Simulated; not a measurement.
Program: an electronic-structure code.

Input:

```yaml
crystal:
  periodic: [false, false, false]
  atoms:
    - { symbol: Ga, position_ang: [0.093084, -0.799258, 0.058512] }
    - { symbol: "N", position_ang: [0.00443, -0.059989, 1.713584] }
    - { symbol: H, position_ang: [-0.851376, 0.034345, 2.248005] }
    - { symbol: H, position_ang: [0.810692, 0.225628, 2.256759] }
    - { symbol: H, position_ang: [1.514235, -0.922385, -0.580123] }
    - { symbol: H, position_ang: [-1.262146, -1.239798, -0.583525] }
    - { symbol: H, position_ang: [-0.40984, 3.326482, 1.734025] }
    - { symbol: H, position_ang: [-0.316379, 2.573474, 1.648063] }
basis:
  gaussian: { orbitals: def2-SVP }
hamiltonian:
  xc: pbe0
  dispersion: d4
neb:
  order_check: false
  images: 9
  f_tol: 0.5
  max_iterations: 8
  final_atoms:
    - { symbol: Ga, position_ang: [0.05979387, 0.39808134, -0.05849547] }
    - { symbol: "N", position_ang: [-0.1539902, 0.38825473, 2.08169362] }
    - { symbol: H, position_ang: [-0.32726985, -0.55440798, 2.43078997] }
    - { symbol: H, position_ang: [0.6886345, 0.7379713, 2.53828156] }
    - { symbol: H, position_ang: [1.29066289, -0.59144848, -0.17150578] }
    - { symbol: H, position_ang: [-1.37154028, -0.16092103, -0.43999369] }
    - { symbol: H, position_ang: [0.32996351, 1.94483385, -0.26241933] }
    - { symbol: H, position_ang: [-0.93355445, 0.97613528, 2.37694912] }
  initial_path: idpp
  relax_end_points: true
```

Command:

```bash
$ dft run input.yaml --threads 1 --pin off --max-ram 2048MiB --backend cpu --events-out ev --progress --plain --runs-dir out
```

Problem. What does the program answer?

Solution. The input was rejected before any iteration.

```
Error: invalid value for `basis.gaussian`: such a run doesn't read neb.relax_end_points; remove what it names
```

Cost: the PBE0-D4/def2-SVP path search behind this (8 atoms in its input) lasted 0.03 s of wall time on one thread of Intel Xeon Platinum 8259CL (Skylake/Cascade Lake). The host was shared with other jobs. The program was a development build.
